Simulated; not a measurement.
Values are calculated unless marked as measured or tabulated.
Cm-, 97 electrons, occupied as [Rn] 5f7 6d2 7s2.

Level of theory: scalar-relativistic Kohn-Sham, LDA (Slater exchange, VWN5 correlation), spin-polarised, spherical densities, finite nucleus; open shells are filled with parallel spins first (spin-orbit coupling, left out, can overturn this in heavy ions); Fermi nuclear charge, rms radius 5.8153 fm; hard spherical wall at 1.5 bohr (a radial shooting solver on a logarithmic mesh with Libxc functionals).

Energy parts (eV):
| part | energy |
|---|---|
| total | -845346.71 |
| kinetic | 1025700.47 |
| electron-nucleus | -2192065.12 |
| Hartree | 334947.74 |
| exchange-correlation | -13929.80 |

Orbitals (lengths in bohr, moments of r in powers of bohr; <r^-3> diverges for s and p1/2; r(90%) holds 90 % of the orbital's charge):
| orbital | occ. | eigenvalue (eV) | <1/r> | <r^2> | <r^-3> | r(90%) |
|---|---|---|---|---|---|---|
| 1s up | 1 | -128322.8 | 132.5 | 0.0002320 | - | 0.0238 |
| 1s down | 1 | -128322.8 | 132.5 | 0.0002320 | - | 0.0238 |
| 2s up | 1 | -24177.71 | 31.26 | 0.003446 | - | 0.0841 |
| 2s down | 1 | -24177.07 | 31.26 | 0.003446 | - | 0.0841 |
| 2p up | 3 | -19745.52 | 25.50 | 0.003151 | 56970 | 0.0830 |
| 2p down | 3 | -19744.95 | 25.50 | 0.003151 | 56970 | 0.0830 |
| 3s up | 1 | -5998.526 | 11.47 | 0.02211 | - | 0.204 |
| 3s down | 1 | -5996.876 | 11.47 | 0.02211 | - | 0.204 |
| 3p up | 3 | -4780.975 | 9.865 | 0.02411 | 14020 | 0.216 |
| 3p down | 3 | -4779.255 | 9.866 | 0.02411 | 14030 | 0.216 |
| 3d up | 5 | -3786.674 | 9.106 | 0.02016 | 1497 | 0.203 |
| 3d down | 5 | -3785.098 | 9.107 | 0.02016 | 1497 | 0.203 |
| 4s up | 1 | -1390.758 | 5.002 | 0.1019 | - | 0.430 |
| 4s down | 1 | -1389.229 | 5.001 | 0.1019 | - | 0.430 |
| 4p up | 3 | -995.9211 | 4.343 | 0.1208 | 3726 | 0.471 |
| 4p down | 3 | -994.4928 | 4.342 | 0.1208 | 3724 | 0.471 |
| 4d up | 5 | -620.1319 | 3.910 | 0.1323 | 363.0 | 0.502 |
| 4d down | 5 | -618.5605 | 3.910 | 0.1321 | 363.0 | 0.501 |
| 4f up | 7 | -228.6960 | 3.553 | 0.1316 | 81.39 | 0.520 |
| 4f down | 7 | -226.7173 | 3.554 | 0.1313 | 81.44 | 0.519 |
| 5s up | 1 | -168.5211 | 2.196 | 0.4526 | - | 0.904 |
| 5s down | 1 | -163.6473 | 2.205 | 0.4504 | - | 0.902 |
| 5p up | 3 | -52.3591 | 1.869 | 0.5745 | 824.6 | 1.02 |
| 5p down | 3 | -46.8088 | 1.875 | 0.5723 | 831.7 | 1.02 |
| 5d up | 5 | 67.6487 | 1.610 | 0.7077 | 70.00 | 1.12 |
| 5d down | 5 | 73.5840 | 1.614 | 0.7061 | 70.42 | 1.12 |
| 5f up | 7 | 192.3433 | 1.411 | 0.8371 | 14.11 | 1.19 |
| 5f down | 0 | 198.4313 | 1.412 | 0.8364 | 14.13 | 1.19 |
| 6s up | 1 | 172.1650 | 1.507 | 0.9943 | - | 1.27 |
| 6s down | 1 | 177.5831 | 1.504 | 0.9958 | - | 1.27 |
| 6p up | 3 | 249.3500 | 1.554 | 0.9906 | 726.2 | 1.28 |
| 6p down | 3 | 254.5340 | 1.552 | 0.9924 | 724.6 | 1.28 |
| 6d up | 2 | 347.5440 | 1.627 | 0.9476 | 94.35 | 1.29 |
| 6d down | 0 | 352.5352 | 1.626 | 0.9489 | 94.32 | 1.29 |
| 6f up | 0 | 461.7260 | 1.682 | 0.8702 | 26.93 | 1.30 |
| 6f down | 0 | 466.5611 | 1.682 | 0.8706 | 27.00 | 1.30 |
| 7s up | 1 | 593.0532 | 1.800 | 0.9431 | - | 1.33 |
| 7s down | 1 | 597.7035 | 1.799 | 0.9434 | - | 1.33 |
| 7p up | 0 | 693.5412 | 1.810 | 0.9240 | 1097 | 1.33 |
| 7p down | 0 | 698.1357 | 1.809 | 0.9241 | 1097 | 1.33 |
| 7d up | 0 | 798.3813 | 1.832 | 0.8925 | 133.4 | 1.34 |
| 7d down | 0 | 802.9151 | 1.832 | 0.8926 | 133.5 | 1.34 |

The highest occupied level is 7s down at 597.70 eV. The configuration is held as typed, so some empty levels lie below it. The spin density at the nucleus is -86.65 e/bohr^3 (1s -2.83, 2s -18.99, 3s -32.05, 4s 31.87, 5s -92.37, 6s 22.51, 7s 5.21). The density falls to 0.001 e/bohr^3 at r = 1.49 bohr. The electron density at the nucleus is 9.627e+06 e/bohr^3 (large components only).

Run time: the run behind this took 0.33 s on one thread (processor not recorded).
